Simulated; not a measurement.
Reaction (ligand exchange at a B–Cl bond): `FC1OB1Cl` + NH₃ → `NB1OC1F` + HCl

Gas-phase electronic energies from the program, PBE0-D4/def2-TZVP geometries. CCSD(T)/CBS adds triple-zeta CCSD(T) − MP2 to the extrapolated MP2 energy (def2 sets, frozen cores). This one scheme is used for every species. DFT in def2-TZVPP. B3LYP here is the variant with VWN-RPA as its local correlation; programs differ in this. HSE06 is defined as in plane-wave codes. One conformer a species, not always the lowest.

**Question.** Is it downhill or uphill in electronic energy at CCSD(T)/CBS, and by how much? (Best estimate.)

**Answer.** The calculation gave: Downhill: ΔE = -0.30 eV.

**Question.** What do these levels give: PBE-D4, BLYP-D4, B3LYP-D4, r2SCANh-D4, BHLYP-D4, CAM-B3LYP-D4, ωB97M-V, HSE06, LC-ωPBE, MP2/def2-TZVPP, SCS-MP2/def2-TZVPP, HF/def2-QZVPP? (An estimate is asked.)

**Answer.** The program gave: PBE-D4 -0.30, BLYP-D4 -0.32, B3LYP-D4 -0.35, r2SCANh-D4 -0.32, BHLYP-D4 -0.39, CAM-B3LYP-D4 -0.40, ωB97M-V -0.34, HSE06 -0.33, LC-ωPBE -0.38, MP2/def2-TZVPP -0.27, SCS-MP2/def2-TZVPP -0.29, HF/def2-QZVPP -0.41 eV.

Largest T1 diagnostic among the species: 0.014.

From BLYP to BHLYP (50 % exact exchange), in def2-TZVPP and without D4, ΔE moves by −0.08 eV. Leaving LDA and LC-ωPBE aside and taking each functional with its dispersion term where it has one, the values, not all of them listed here, spread over 0.13 eV, from CAM-B3LYP-D4 to revPBE-D4. LDA lies −0.12 eV from PBE without D4. In def2-TZVPP, CCSD(T) changes the Hartree–Fock value by +0.10 eV (the triples alone add +0.03 eV) and MP2 changes it by +0.14 eV.

Wall-clock times of runs on species here (2 to 8 atoms): BLYP-D4/def2-TZVPP single point (4 runs), 0.2 to 2.2 s each; PBE-D4/def2-TZVPP single point (4 runs), 0.25 to 2.5 s each; wB97M-V/def2-TZVPP single point (4 runs), 0.8 to 10 s each; PBE0-D4/def2-TZVP vibrational analysis (4 runs), 1.5 s to 1.8 min each. They ran on 2 to 4 threads of AMD EPYC 7R13 or Arm Neoverse V2 (where recorded). Some hosts were shared with other jobs. The program was a development build.
